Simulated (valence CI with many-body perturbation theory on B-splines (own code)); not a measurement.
Energy levels of Rf LIV

Calculated by valence CI with perturbative core correlation (CI+MBPT): five valence electrons over a frozen Dirac-Fock core [Kr] 4d10, a basis of 7 s, 7 p, 7 d, 7 f, 4 g, 2 h functions for each j, with the one-electron correlation potential Σ1 (screened to all orders), the two-electron term Σ2, the three-electron term Σ3, Breit, model QED; selected single and double excitations, second order for the rest, scaled by the run's own slope (own B-spline code, finite nucleus).

The last digits are not significant, and no measured levels were compared; by estimate large intervals hold to a few tenths of a per cent, small ones and those within an open d or f shell to about a per cent. Among the levels kept, up to 910 cm⁻¹ of a level comes from second order outside the variational space, and about a tenth of that is noise between levels of different J, which matters for small intervals. Only levels of the ground parity were solved; by the run's estimate the other parity begins above the list, which can be wrong where configurations are misplaced. The start configuration was taken from a lighter ion of the sequence.

Levels 46 to 90 of 193, with energies above the lowest level, (4f5/2^5) J=5/2. "Leading %" is the weight of the configuration and term that name the level; weights of strongly mixed levels are sums over their largest components and can fall short. In the jj column 3d3/2^4 stands for four electrons in 3d with j = 3/2. Lifetimes count E1, E2, E3, M1 and M2 decay at the calculated energies, and are blank where another channel may lead or the interval is too uncertain; long ones can be off by a factor of two.

| No. | Configuration | Term | J | E (cm⁻¹) | Leading % | Lifetime | g | Leading jj |
| --- | --- | --- | --- | --- | --- | --- | --- | --- |
| 46 | 4f5 | 2H° | 11/2 | 548510 | 37 |  | 1.060 | 4f5/2^3 4f7/2^2 (96 %) |
| 47 | 4f5 | 2G° | 9/2 | 550360 | 26 | 21.7 μs | 1.032 | 4f5/2^3 4f7/2^2 (90 %) |
| 48 | 4f5 | 2D° | 5/2 | 552860 | 36 | 11.5 μs | 1.201 | 4f5/2^3 4f7/2^2 (97 %) |
| 49 | 4f5 | 4G° | 7/2 | 553300 | 27 | 4.85 μs | 1.116 | 4f5/2^3 4f7/2^2 (92 %) |
| 50 | 4f5 | 2I° | 13/2 | 555340 | 29 | 10.0 μs | 1.043 | 4f5/2^3 4f7/2^2 (95 %) |
| 51 | 4f5 | 4P° | 1/2 | 583130 | 49 | 3.02 μs | 1.387 | 4f5/2^3 4f7/2^2 (98 %) |
| 52 | 4f5 | 4D° | 3/2 | 588400 | 30 | 2.53 μs | 1.058 | 4f5/2^3 4f7/2^2 (91 %) |
| 53 | 4f5 | 4I° | 9/2 | 594660 | 21 | 3.27 μs | 1.008 | 4f5/2^3 4f7/2^2 (89 %) |
| 54 | 4f5 | 6P° | 7/2 | 598180 | 35 | 5.82 μs | 1.226 | 4f5/2^3 4f7/2^2 (83 %) |
| 55 | 4f5 | 4I° | 13/2 | 601970 | 26 | 5.36 μs | 1.090 | 4f5/2^3 4f7/2^2 (88 %) |
| 56 | 4f5 | 4K° | 17/2 | 618380 | 39 | 34.0 μs | 1.069 | 4f5/2^3 4f7/2^2 (91 %) |
| 57 | 4f5 | 2H° | 11/2 | 618700 | 26 |  | 1.092 | 4f5/2^3 4f7/2^2 (79 %) |
| 58 | 4f5 | 2H° | 9/2 | 633050 | 31 | 18.0 μs | 1.002 | 4f5/2^3 4f7/2^2 (91 %) |
| 59 | 4f5 | 2K° | 15/2 | 641310 | 23 | 5.95 μs | 1.100 | 4f5/2^3 4f7/2^2 (56 %) |
| 60 | 4f5 | 2I° | 13/2 | 654080 | 33 |  | 1.069 | 4f5/2^3 4f7/2^2 (56 %) |
| 61 | 4f5 | 6H° | 11/2 | 654640 | 24 | 1.94 μs | 1.061 | 4f5/2^2 4f7/2^3 (71 %) |
| 62 | 4f5 | 2K° | 15/2 | 657690 | 24 | 2.88 μs | 1.072 | 4f5/2^2 4f7/2^3 (67 %) |
| 63 | 4f5 | 4D° | 5/2 | 657980 | 29 | 5.54 μs | 1.159 | 4f5/2^3 4f7/2^2 (77 %) |
| 64 | 4f5 | 2F° | 7/2 | 660320 | 34 | 7.35 μs | 1.132 | 4f5/2^3 4f7/2^2 (77 %) |
| 65 | 4f5 | 2H° | 11/2 | 662110 | 30 |  | 1.091 | 4f5/2^3 4f7/2^2 (81 %) |
| 66 | 4f5 | 4F° | 9/2 | 662200 | 26 |  | 1.133 | 4f5/2^3 4f7/2^2 (88 %) |
| 67 | 4f5 | 2K° | 13/2 | 668120 | 30 | 3.35 μs | 1.045 | 4f5/2^2 4f7/2^3 (50 %) |
| 68 | 4f5 | 4F° | 5/2 | 669560 | 34 | 3.78 μs | 1.029 | 4f5/2^3 4f7/2^2 (73 %) |
| 69 | 4f5 | 4H° | 7/2 | 673510 | 25 | 1.49 μs | 1.027 | 4f5/2^2 4f7/2^3 (88 %) |
| 70 | 4f5 | 4F° | 5/2 | 675160 | 35 | 1.83 μs | 0.929 | 4f5/2^2 4f7/2^3 (78 %) |
| 71 | 4f5 | 2P° | 3/2 | 679270 | 26 |  | 1.283 | 4f5/2^3 4f7/2^2 (65 %) |
| 72 | 4f5 | 4K° | 17/2 | 681140 | 41 | 3.11 μs | 1.064 | 4f5/2^2 4f7/2^3 (95 %) |
| 73 | 4f5 | 4G° | 9/2 | 682070 | 26 | 1.95 μs | 1.119 | 4f5/2^2 4f7/2^3 (84 %) |
| 74 | 4f5 | 4M° | 19/2 | 684120 | 62 | 3.65 μs | 1.040 | 4f5/2^2 4f7/2^3 (98 %) |
| 75 | 4f5 | 4D° | 3/2 | 693500 | 38 | 1.99 μs | 1.091 | 4f5/2^2 4f7/2^3 (74 %) |
| 76 | 4f5 | 4P° | 1/2 | 696600 | 37 |  | 1.116 | 4f5/2^3 4f7/2^2 (56 %) |
| 77 | 4f5 | 4I° | 9/2 | 698210 | 26 | 2.13 μs | 1.050 | 4f5/2^2 4f7/2^3 (93 %) |
| 78 | 4f5 | 4M° | 21/2 | 698920 | 51 |  | 1.045 | 4f5/2^2 4f7/2^3 (97 %) |
| 79 | 4f5 | 4K° | 15/2 | 698950 | 52 | 3.51 μs | 1.045 | 4f5/2^2 4f7/2^3 (93 %) |
| 80 | 4f5 | 4L° | 19/2 | 701950 | 50 |  | 1.063 | 4f5/2^2 4f7/2^3 (99 %) |
| 81 | 4f5 | 4P° | 1/2 | 703460 | 47 | 3.01 μs | 1.287 | 4f5/2^2 4f7/2^3 (72 %) |
| 82 | 4f5 | 2G° | 7/2 | 708510 | 28 |  | 1.033 | 4f5/2^3 4f7/2^2 (69 %) |
| 83 | 4f5 | 6F° | 11/2 | 711300 | 25 | 2.72 μs | 1.156 | 4f5/2^2 4f7/2^3 (83 %) |
| 84 | 4f5 | 2M° | 17/2 | 716330 | 41 |  | 1.010 | 4f5/2^2 4f7/2^3 (97 %) |
| 85 | 4f5 | 4H° | 13/2 | 717340 | 38 | 2.97 μs | 1.063 | 4f5/2^2 4f7/2^3 (95 %) |
| 86 | 4f5 | 4G° | 5/2 | 720430 | 23 | 1.74 μs | 1.002 | 4f5/2^2 4f7/2^3 (89 %) |
| 87 | 4f5 | 4K° | 11/2 | 721530 | 23 | 2.54 μs | 1.037 | 4f5/2^2 4f7/2^3 (94 %) |
| 88 | 4f5 | 4F° | 7/2 | 724900 | 35 | 3.34 μs | 1.224 | 4f5/2^2 4f7/2^3 (84 %) |
| 89 | 4f5 | 2H° | 9/2 | 724920 | 34 |  | 1.041 | 4f5/2^3 4f7/2^2 (68 %) |
| 90 | 4f5 | 4H° | 7/2 | 732100 | 26 | 2.06 μs | 0.966 | 4f5/2^2 4f7/2^3 (84 %) |

Where two levels of one J and parity lie close, their mixing, g and order are uncertain.

The calculation behind this needed 5.7 min (wall time) on one thread of Intel Xeon at 2.3 GHz. The host was shared with other jobs.
